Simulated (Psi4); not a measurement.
C4H10Be, singlet, geometry from GFN2-xTB (such geometries of metal compounds can be far from the true shape), with bond 5-2 at 2.0 times its length; Psi4 with M06-2X/pcseg-1.

Here is a job for Psi4.
```
memory 2 GB

molecule mol {
0 1
Be   -0.090810    0.018725    0.200271
C     1.320707   -0.711486    0.897724
C     1.442516   -2.219689    0.603341
H     1.375297   -0.608689    1.987489
H     3.197594    0.195333    0.218785
H     1.493977   -2.408348   -0.466839
H     0.588062   -2.766292    0.996696
H     2.343121   -2.634096    1.059331
C    -1.494221    0.747264   -0.515060
C    -1.249628    2.179915   -1.028732
H    -2.351340    0.809948    0.165053
H    -1.893025    0.182582   -1.365698
H    -0.471278    2.197469   -1.788595
H    -0.940106    2.838883   -0.220306
H    -2.156861    2.595690   -1.470105
}

set {
  basis pcseg-1
  reference rks
  cholesky_tolerance 1e-6
  scf_type cd
}

energy('m06-2x')
print_variables()
```

Output, abridged:

```
   => Loading Basis Set <=

    Name: PCSEG-1
    Role: ORBITAL
    Keyword: BASIS

         ---------------------------------------------------------
                                   SCF
               by Justin Turney, Rob Parrish, Andy Simmonett
                          and Daniel G. A. Smith
                              RKS Reference
         ---------------------------------------------------------

  ==> Geometry <==

    Molecular point group: c1
    Full point group: C1

    Geometry (in Angstrom), charge = 0, multiplicity = 1:

       Center              X                  Y                   Z               Mass
    ------------   -----------------  -----------------  -----------------  -----------------
         BE          -0.099884449801     0.010878418598     0.194293290706     9.012183065000
         C            1.311632550199    -0.719332581402     0.891746290706    12.000000000000
         C            1.433441550199    -2.227535581402     0.597363290706    12.000000000000
         H            1.366222550199    -0.616535581402     1.981511290706     1.007825032230
         H            3.188519550199     0.187486418598     0.212807290706     1.007825032230
         H            1.484902550199    -2.416194581402    -0.472816709294     1.007825032230
         H            0.578987550199    -2.774138581402     0.990718290706     1.007825032230
         H            2.334046550199    -2.641942581402     1.053353290706     1.007825032230
         C           -1.503295449801     0.739417418598    -0.521037709294    12.000000000000
         C           -1.258702449801     2.172068418598    -1.034709709294    12.000000000000
         H           -2.360414449801     0.802101418598     0.159075290706     1.007825032230
         H           -1.902099449801     0.174735418598    -1.371675709294     1.007825032230
         H           -0.480352449801     2.189622418598    -1.794572709294     1.007825032230
         H           -0.949180449801     2.831036418598    -0.226283709294     1.007825032230
         H           -2.165935449801     2.587843418598    -1.476082709294     1.007825032230

  Running in c1 symmetry.

  Rotational constants: A =      0.44013  B =      0.05380  C =      0.05096 [cm^-1]
  Rotational constants: A =  13194.78446  B =   1612.85469  C =   1527.86715 [MHz]
  Nuclear repulsion =  135.726702330462814

  Charge       = 0
  Multiplicity = 1
  Electrons    = 38
  Nalpha       = 19
  Nbeta        = 19

  ==> Algorithm <==

[...]
    Radial Points          =             75
    Spherical Points       =            302
    Total Points           =         322651
    Total Blocks           =           2420
    Max Points             =            256
    Max Functions          =            106
    Weights Tolerance      =       1.00E-15

  ==> Integral Setup <==

Traceback (most recent call last):
  File "psi4", line 375, in <module>
  File "<string>", line 38, in <module>
  File "site-packages/psi4/driver/driver.py", line 533, in energy
  File "site-packages/psi4/driver/procrouting/proc.py", line 2760, in run_scf
  File "site-packages/psi4/driver/procrouting/proc.py", line 2047, in scf_helper
  File "site-packages/psi4/driver/procrouting/scf_proc/scf_iterator.py", line 82, in scf_compute_energy
  File "site-packages/psi4/driver/procrouting/scf_proc/scf_iterator.py", line 200, in scf_initialize
  File "site-packages/psi4/driver/procrouting/scf_proc/scf_iterator.py", line 128, in initialize_jk

RuntimeError:
Fatal Error: Disk algorithm for CD JK not implemented.
The most recent 5 function calls were:

psi::PsiException::PsiException(std::__cxx11::basic_string<char, std::char_traits<char>, std::allocator<char> >, char const*, int)
psi::CDJK::initialize_JK_disk()
psi::DiskDFJK::preiterations()

Printing out the relevant lines from the Psithon --> Python processed input file:
    core.IO.set_default_namespace("mol")
    core.set_global_option("BASIS", "pcseg-1")
    core.set_global_option("REFERENCE", "rks")
    core.set_global_option("CHOLESKY_TOLERANCE", 1e-6)
    core.set_global_option("SCF_TYPE", "cd")
--> energy('m06-2x')
    print_variables()

!----------------------------------------------------------------------------------!
!                                                                                  !
! Fatal Error: Disk algorithm for CD JK not implemented.                           !
! The most recent 5 function calls were:                                           !
! psi::PsiException::PsiException(std::__cxx11::basic_string<char,                 !
!     std::char_traits<char>, std::allocator<char> >, char const*, int)            !
! psi::CDJK::initialize_JK_disk()                                                  !
! psi::DiskDFJK::preiterations()                                                   !
!                                                                                  !
!----------------------------------------------------------------------------------!
```

The run stopped before the SCF iterations because it had too little memory. Psi4 keeps Cholesky vectors in memory alone, and with the 2 GB given to this job it turned to a disk algorithm that does not exist for them. `scf_type cd` is itself a valid setting that works in most runs.
